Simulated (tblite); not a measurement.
Species: C₅H₁₂P₂.
SMILES with atom numbers: `[CH3:1]/[CH:2]=[CH:3]/[PH:4][CH2:5][CH2:6][PH2:7]` (hydrogens: H8, H9, H10 on C1; H11 on C2; H12 on C3; H13 on P4; H14, H15 on C5; H16, H17 on C6; H18, H19 on P7)

Computed with GFN2-xTB (tblite), gas phase: L-BFGS steps from a force-field or distance-geometry start until the largest atomic force falls under 0.01 eV/Å.

The end geometry, which sets the zero of energy:
```
atom  x, y, z in Å
C1      3.7392    0.1935   -0.6876
C2      2.4418   -0.5194   -0.5122
C3      1.5358   -0.2192    0.4087
P4     -0.0118   -1.1213    0.6853
C5     -1.1861    0.2522    0.1979
C6     -2.6064   -0.2763    0.0503
P7     -3.7781    1.0967   -0.4308
H8      4.5680   -0.5003   -0.5459
H9      3.8142    0.5926   -1.6991
H10     3.8382    1.0097    0.0241
H11     2.2605   -1.3362   -1.2000
H12     1.7203    0.5790    1.1193
H13    -0.0325   -1.7605   -0.5621
H14    -0.8461    0.7166   -0.7324
H15    -1.1480    1.0106    0.9873
H16    -2.6433   -1.0310   -0.7416
H17    -2.9392   -0.7450    0.9796
H18    -3.7987    1.6959    0.8285
H19    -4.9380    0.3718   -0.1616
```

Question: These geometries come from the run, each turned onto the end geometry. Order them by energy, lowest first.
A.
```
atom  x, y, z in Å
C1      3.8912    0.1377   -0.5069
C2      2.5862   -0.5825   -0.4888
C3      1.4934   -0.1390    0.1191
P4     -0.0397   -1.0888    0.3035
C5     -1.2700    0.2855    0.0043
C6     -2.6882   -0.2650    0.0951
P7     -3.9645    1.0692   -0.1771
H8      4.6591   -0.4871   -0.0503
H9      4.2018    0.3420   -1.5303
H10     3.8305    1.0760    0.0395
H11     2.5681   -1.5289   -1.0155
H12     1.5191    0.7944    0.6718
H13    -0.0716   -1.6012   -0.9994
H14    -1.0944    0.7561   -0.9671
H15    -1.1102    1.0416    0.7805
H16    -2.8387   -1.0226   -0.6798
H17    -2.8462   -0.7420    1.0659
H18    -3.8011    1.6661    1.0730
H19    -5.0349    0.2979    0.2702
```
B.
```
atom  x, y, z in Å
C1      3.6083    0.4447   -0.3815
C2      2.4392   -0.4723   -0.5044
C3      1.4011   -0.4517    0.3188
P4     -0.0781   -1.4978    0.2681
C5     -1.2355   -0.1371   -0.3285
C6     -2.6314   -0.2757    0.2623
P7     -3.7320    1.1140   -0.3304
H8      4.5337   -0.1253   -0.3300
H9      3.6675    1.0963   -1.2549
H10     3.5215    1.0625    0.5083
H11     2.4714   -1.1642   -1.3376
H12     1.3912    0.2405    1.1571
H13     0.1662   -2.0653   -0.9861
H14    -1.2813   -0.1309   -1.4188
H15    -0.7958    0.8094   -0.0019
H16    -3.0826   -1.2208   -0.0506
H17    -2.5726   -0.2660    1.3521
H18    -3.0950    2.1097    0.4139
H19    -4.7060    0.9395    0.6516
```
C.
```
atom  x, y, z in Å
C1      3.7559    0.1907   -0.6760
C2      2.4650   -0.5370   -0.5115
C3      1.5241   -0.2139    0.3656
P4     -0.0155   -1.1298    0.6407
C5     -1.1923    0.2527    0.1907
C6     -2.6153   -0.2687    0.0421
P7     -3.7928    1.1213   -0.3733
H8      4.5854   -0.4559   -0.3876
H9      3.9009    0.4670   -1.7194
H10     3.7853    1.0885   -0.0636
H11     2.3240   -1.3889   -1.1659
H12     1.6695    0.6186    1.0452
H13    -0.0464   -1.7484   -0.6160
H14    -0.8570    0.7430   -0.7280
H15    -1.1459    0.9907    0.9988
H16    -2.6617   -0.9950   -0.7752
H17    -2.9364   -0.7699    0.9588
H18    -3.8084    1.6628    0.9120
H19    -4.9486    0.3815   -0.1297
```
D.
```
atom  x, y, z in Å
C1      3.5473    0.5288   -0.4309
C2      2.2610   -0.1731   -0.5013
C3      1.5510   -0.6827    0.4740
P4     -0.0899   -1.5504    0.4734
C5     -1.2210   -0.2063   -0.4338
C6     -2.4244   -0.1668    0.5817
P7     -3.5932    1.0753   -0.3458
H8      4.3117   -0.0540   -0.9432
H9      3.4812    1.4764   -0.8970
H10     3.8566    0.6408    0.5781
H11     1.8053   -0.2489   -1.4880
H12     1.9677   -0.6072    1.4951
H13     0.1319   -2.4344   -0.6938
H14    -1.5817   -0.4380   -1.4168
H15    -0.8051    0.7884   -0.4402
H16    -2.8946   -1.1265    0.6458
H17    -2.0843    0.1377    1.5400
H18    -3.3481    2.3280    0.0966
H19    -4.8816    0.7222   -0.2861
```
E.
```
atom  x, y, z in Å
C1      3.4794    0.5106   -0.4324
C2      2.1888   -0.2293   -0.4622
C3      1.4984   -0.6222    0.5991
P4     -0.0773   -1.5403    0.4797
C5     -1.1332   -0.2362   -0.3874
C6     -2.4692   -0.1217    0.3345
P7     -3.6760    0.9776   -0.5676
H8      4.2338   -0.0518   -0.9793
H9      3.3614    1.4716   -0.9313
H10     3.8238    0.6762    0.5844
H11     1.8076   -0.4460   -1.4530
H12     1.8464   -0.4152    1.6032
H13     0.2702   -2.2127   -0.7038
H14    -1.2964   -0.5458   -1.4225
H15    -0.6045    0.7201   -0.3960
H16    -2.9224   -1.1161    0.3939
H17    -2.3248    0.2400    1.3547
H18    -3.3039    2.1729    0.0500
H19    -4.7123    0.7777    0.3437
```

Answer: C (0.002 eV), A (0.025 eV), B (0.092 eV), E (0.175 eV), D (1.585 eV).

In the order of the answer:

| step | E above end (eV) | largest force (eV/Å) | rms force component (eV/Å) | rms distance from end (Å) | rms bond change (Å) | bond most changed (Å) |
| --- | --- | --- | --- | --- | --- | --- |
| 211 | 0.002 | 0.02 | 0.008 | 0.077 | 0.000 | P4–C5 -0.001 |
| 168 | 0.025 | 0.03 | 0.012 | 0.335 | 0.001 | P4–C5 -0.003 |
| 110 | 0.092 | 0.08 | 0.026 | 0.661 | 0.003 | P4–C5 +0.012 |
| 37 | 0.175 | 0.13 | 0.033 | 0.907 | 0.006 | P4–C5 +0.017 |
| 3 | 1.585 | 3.40 | 0.888 | 0.958 | 0.046 | P4–C5 +0.105 |

What follows is the cost of the whole relaxation. The run took 3.4 s on one thread, Arm Neoverse N1 (aarch64), shared host with 64 logical CPUs at a one-minute load of 21.
